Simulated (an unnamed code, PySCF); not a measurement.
This PySCF input computes a PBE0/def2-TZVPD energy:

```python
from pyscf import gto, scf, dft

mol = gto.M(
    atom='''
    B     0.87062296    0.07410961   -0.54685126
    F     1.33371246    0.57535593    0.59461577
    O    -0.37541775   -0.34515595   -0.73557179
    C    -1.39658970   -0.31057808    0.28267760
    H    -1.01023654    0.10094491    1.21432879
    H    -2.21650375    0.30379072   -0.08474483
    H    -1.74690640   -1.32877096    0.44163913
    ''',
    basis='def2-tzvpd',
    charge=0,
    spin=1,
    verbose=4,
)

mf = dft.UKS(mol, xc='pbe0').density_fit(auxbasis='def2-universal-jkfit')
mf.grids.level = 3
mf.conv_tol = 1e-9
mf.max_cycle = 100
mf.max_memory = 1500
mf.kernel()
if not mf.converged:
    mf = mf.newton()
    mf.kernel(mf.make_rdm1())
for _ in range(2):
    mo, _, stable, _ = mf.stability(return_status=True)
    if stable:
        break
    mf.kernel(mf.make_rdm1(mo, mf.mo_occ))
mf.analyze()
```

Write an input for the same energy in the unnamed code and say what it gives.


Unnamed-code input:
```yaml
crystal:
  periodic: [false, false, false]
  atoms:
    - {symbol: B, position_ang: [0.87062296, 0.07410961, -0.54685126]}
    - {symbol: F, position_ang: [1.33371246, 0.57535593, 0.59461577]}
    - {symbol: O, position_ang: [-0.37541775, -0.34515595, -0.73557179]}
    - {symbol: C, position_ang: [-1.39658970, -0.31057808, 0.28267760]}
    - {symbol: H, position_ang: [-1.01023654, 0.10094491, 1.21432879]}
    - {symbol: H, position_ang: [-2.21650375, 0.30379072, -0.08474483]}
    - {symbol: H, position_ang: [-1.74690640, -1.32877096, 0.44163913]}
basis:
  gaussian:
    orbitals: def2-TZVPD
hamiltonian:
  xc: {name: PBE0}
magnetization: {spin_polarized: true, initial_magnetization: 1}
output: {forces: true}
```
It gives -239.68892 Eh, and PySCF -239.68898 Eh, a difference of 0.06 mEh, from the treatment of integrals and grids.

It need not be the lowest isomer of its formula.
